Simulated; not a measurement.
Isomers of C3H4BrF, relaxed with PBE0-D4/def2-TZVP; electronic energies, one conformer each and not always the lowest. Functionals use def2-TZVPP; CBS adds triple-zeta CCSD(T) − MP2 to the MP2 limit of def2-TZVPP and def2-QZVPP.

Outer-core shells of Br are correlated without core-valence functions. Scalar relativity is left out up to krypton. Spin–orbit coupling is left out.

Question: Order them by energy at frozen-core CCSD(T)/CBS, lowest first. (Best estimate.)
A. `FC/C=C/Br`
B. `C/C(Br)=C\F`
C. `C/C(F)=C/Br`

Answer: C (0.0 kJ/mol), B (8.0 kJ/mol), A (19.1 kJ/mol).

Question: How do B3LYP-D4, r2SCAN-D4, HF/CBS(def2), PBE-D4 place them (kJ/mol, against `C/C(F)=C/Br`)? (An estimate is asked.)

Answer: The calculation gave: 
```json
{"isomer": "`FC/C=C/Br`", "B3LYP-D4": "21.8", "r2SCAN-D4": "27.5", "HF/CBS(def2)": "15.4", "PBE-D4": "25.8"}
{"isomer": "`C/C(Br)=C\\F`", "B3LYP-D4": "9.8", "r2SCAN-D4": "11.5", "HF/CBS(def2)": "13.6", "PBE-D4": "9.5"}
```

B3LYP here is the variant with VWN-RPA as its local correlation; programs differ in this.

Wall times of runs on species here (9 atoms): PBE-D4/def2-TZVPP single point (3 runs), 2 to 2.4 s each; CCSD(T)/def2-TZVPP single point (3 runs), 2.2 to 3.1 min each. They ran on 4 threads of AMD EPYC 7B13 or Arm Neoverse V1. The hosts were shared, so the times are rough. The program was a development build.
